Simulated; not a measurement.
Born–Oppenheimer molecular dynamics of ClF₂HSi (5 atoms, charge 0, multiplicity 1). It starts from a relaxed structure.

These are results of RKS PBE/def2-SVP, not measurements.

| Property | Result |
| --- | --- |
| ensemble | NVT, Langevin thermostat |
| time step | 0.5 fs |
| steps asked | 250 |
| set temperature | 700 K |
| friction | 1 /fs |
| seed | 630943 |

Frames 2.5 fs apart, positions in Å, forces in eV/Å.

Velocities at 80 fs (Å/ps):

```
Si 0.91 -2.89 3.85
Cl 2.59 1.94 -1.52
F 1.75 -1.82 -2.69
F -7.62 -3.25 6.38
H -24.66 12.78 39.37
```

```xyz
5
Properties=species:S:1:pos:R:3:forces:R:3 time_fs=80 energy_less_start_eV=0.117 T=465
Si -0.012 -0.007 0.031 -2.20 -0.93 0.87
Cl 0.011 0.057 2.119 0.17 -0.17 -0.71
F 1.451 0.054 -0.565 1.27 0.02 -0.43
F -0.832 1.303 -0.419 -0.01 0.41 -0.22
H -0.819 -1.206 -0.538 0.77 0.67 0.48
5
Properties=species:S:1:pos:R:3:forces:R:3 time_fs=82.5 energy_less_start_eV=0.184 T=604
Si -0.015 -0.004 0.045 -2.16 -1.22 0.08
Cl 0.020 0.056 2.122 0.15 -0.14 -0.57
F 1.462 0.044 -0.561 0.65 0.01 -0.19
F -0.839 1.308 -0.427 0.20 0.14 -0.08
H -0.869 -1.241 -0.549 1.17 1.21 0.75
5
Properties=species:S:1:pos:R:3:forces:R:3 time_fs=85 energy_less_start_eV=0.225 T=334
Si -0.015 0.011 0.052 -1.61 -1.80 -0.19
Cl 0.021 0.068 2.127 0.12 -0.11 -0.56
F 1.476 0.037 -0.554 0.25 0.09 -0.01
F -0.837 1.313 -0.427 0.07 0.33 -0.14
H -0.836 -1.271 -0.568 1.16 1.50 0.90
5
Properties=species:S:1:pos:R:3:forces:R:3 time_fs=87.5 energy_less_start_eV=0.118 T=667
Si -0.019 0.007 0.046 -0.90 -1.38 -0.15
Cl 0.014 0.064 2.120 0.11 -0.14 -0.53
F 1.486 0.025 -0.555 -0.08 0.11 0.13
F -0.826 1.321 -0.423 0.05 0.35 -0.18
H -0.796 -1.229 -0.574 0.82 1.06 0.73
5
Properties=species:S:1:pos:R:3:forces:R:3 time_fs=90 energy_less_start_eV=0.148 T=885
Si -0.034 0.006 0.042 0.53 -1.76 -0.28
Cl 0.011 0.059 2.124 0.04 -0.18 -0.68
F 1.511 0.018 -0.549 -1.01 0.08 0.47
F -0.802 1.323 -0.421 -0.30 0.88 -0.34
H -0.792 -1.209 -0.628 0.74 0.98 0.83
5
Properties=species:S:1:pos:R:3:forces:R:3 time_fs=92.5 energy_less_start_eV=0.171 T=708
Si -0.042 0.010 0.037 1.35 -2.04 -0.07
Cl 0.001 0.055 2.127 -0.01 -0.18 -0.80
F 1.530 0.002 -0.528 -1.42 0.14 0.55
F -0.775 1.339 -0.417 -0.48 1.07 -0.47
H -0.754 -1.221 -0.639 0.56 1.02 0.79
5
Properties=species:S:1:pos:R:3:forces:R:3 time_fs=95 energy_less_start_eV=0.084 T=675
Si -0.034 0.001 0.051 1.44 -0.32 -0.40
Cl 0.002 0.057 2.117 -0.01 -0.17 -0.43
F 1.537 -0.018 -0.523 -1.42 0.23 0.61
F -0.780 1.356 -0.419 0.05 0.07 -0.14
H -0.670 -1.187 -0.606 -0.07 0.20 0.36
5
Properties=species:S:1:pos:R:3:forces:R:3 time_fs=97.5 energy_less_start_eV=0.074 T=545
Si -0.033 0.004 0.051 0.91 -0.20 -0.68
Cl 0.009 0.067 2.107 0.00 -0.17 -0.27
F 1.522 -0.017 -0.535 -1.12 0.24 0.54
F -0.791 1.362 -0.421 0.21 -0.18 -0.04
H -0.679 -1.186 -0.614 0.00 0.31 0.45
5
Properties=species:S:1:pos:R:3:forces:R:3 time_fs=100 energy_less_start_eV=0.052 T=576
Si -0.026 0.013 0.053 0.64 0.49 -0.32
Cl 0.009 0.059 2.106 0.06 -0.11 -0.19
F 1.508 -0.019 -0.548 -0.77 0.29 0.43
F -0.804 1.373 -0.413 0.39 -0.38 0.02
H -0.673 -1.154 -0.553 -0.32 -0.28 0.06
5
Properties=species:S:1:pos:R:3:forces:R:3 time_fs=102.5 energy_less_start_eV=0.100 T=595
Si -0.027 0.006 0.050 0.64 1.69 -0.16
Cl 0.008 0.041 2.106 0.03 -0.12 -0.25
F 1.505 -0.013 -0.545 -0.62 0.29 0.40
F -0.810 1.388 -0.420 0.67 -0.93 0.24
H -0.643 -1.122 -0.575 -0.71 -0.93 -0.24
5
Properties=species:S:1:pos:R:3:forces:R:3 time_fs=105 energy_less_start_eV=0.123 T=452
Si -0.029 0.002 0.058 0.27 1.23 -1.25
Cl 0.003 0.022 2.102 0.00 -0.14 -0.10
F 1.502 -0.001 -0.553 -0.67 0.29 0.55
F -0.802 1.403 -0.429 0.77 -1.28 0.46
H -0.618 -1.152 -0.660 -0.36 -0.10 0.34
5
Properties=species:S:1:pos:R:3:forces:R:3 time_fs=107.5 energy_less_start_eV=0.169 T=780
Si -0.023 0.005 0.074 -0.25 0.54 -2.24
Cl 0.003 0.029 2.100 -0.01 -0.13 0.22
F 1.496 0.007 -0.553 -0.44 0.26 0.57
F -0.785 1.402 -0.447 0.71 -1.26 0.58
H -0.624 -1.183 -0.699 -0.01 0.59 0.87
```

Of the whole run (125 fs, mean temperature of the second half 691 K): A run of 0.12 ps of so small a system gives no equilibrium averages. The friction is so strong that the motion is overdamped, so the time scale means little.

The run took 10 min on 1 thread of Arm Neoverse N1, on a shared host, peak memory 0.11 GiB.
